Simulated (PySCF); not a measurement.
These 5 structures share the formula C8H11N. The calculation used PBE0-D3(BJ)/def2-SVP geometry optimisation, gas phase (PySCF 2.14.0). Energies are electronic, without zero-point or thermal terms, for one conformer each. No frequencies were run at this level. Point groups hold within 0.08 Å.

Question: Rank from lowest to highest electronic energy at this level (kJ/mol).
A. `[CH3:1][CH:2]([CH3:3])[c:4]1[cH:5][cH:6][cH:7][cH:8][n:9]1` with C1–C2–C4–C5 118° (2-isopropylpyridine)
B. `[CH:1]#[C:2][C@@H:3]1[CH:4]=[CH:5][CH2:6][N:7]1[CH2:8][CH3:9]` with C6–N7–C8–C9 -164°, C2–C3–C4–C5 -130°, C4–C5–C6–N7 8°, C5–C6–N7–C8 -148°, C2–C3–N7–C6 135°
C. `[CH3:1][CH2:2][c:3]1[cH:4][cH:5][c:6]([NH2:7])[cH:8][cH:9]1` with C1–C2–C3–C4 88°
D. `[CH2:1]=[CH:2][C:3](=[CH2:4])/[CH:5]=[CH:6]/[CH:7]=[N:8]/[CH3:9]` with C1–C2–C3–C4 -154°, C2–C3–C5–C6 19°, C5–C6–C7–N8 -179°
E. `[CH:1]#[C:2][CH:3]1[CH2:4][CH2:5][C:6](=[NH:7])[CH2:8][CH2:9]1` with C2–C3–C4–C5 -68°, C3–C4–C5–C6 -54°, C4–C5–C6–N7 -128°, C5–C6–C8–C9 -51°

Answer: C (0.0), A (18.8), E (233.9), D (277.8), B (341.0).

As drawn, the lowest has an aromatic ring and an N–H bond, which the highest lacks; the highest has a C≡C bond and a C=C bond outside aromatic rings, which the lowest lacks.

```json
{"SMILES": "CCc1ccc(N)cc1", "E (Eh)": "-365.55644", "E rel (kJ/mol)": "0.0", "dipole (D)": "1.65", "point group": "Cs", "A, B, C (MHz)": "4404, 946.6, 837.6"}
{"SMILES": "CC(C)c1ccccn1", "E (Eh)": "-365.54927", "E rel (kJ/mol)": "18.8", "dipole (D)": "1.73", "point group": "Cs", "A, B, C (MHz)": "3425, 1134, 1043"}
{"SMILES": "C#CC1CCC(=N)CC1", "E (Eh)": "-365.46735", "E rel (kJ/mol)": "233.9", "dipole (D)": "2.13", "point group": "–", "A, B, C (MHz)": "2903, 1212, 1127"}
{"SMILES": "C=CC(=C)/C=C/C=N/C", "E (Eh)": "-365.45064", "E rel (kJ/mol)": "277.8", "dipole (D)": "1.37", "point group": "C1", "A, B, C (MHz)": "3709, 671.9, 576.8"}
{"SMILES": "C#C[C@@H]1C=CCN1CC", "E (Eh)": "-365.42657", "E rel (kJ/mol)": "341.0", "dipole (D)": "1.07", "point group": "C1", "A, B, C (MHz)": "2001, 1709, 1000"}
```

Timing: 5 timed runs behind this (PBE0-D3(BJ)/def2-SVP geometry optimisation; inputs of 20 atoms) took 42 s to 8 min of wall time each (median 2.1 min), on one thread of various AMD EPYC and Arm Neoverse processors (where recorded). Some hosts were shared with other jobs.
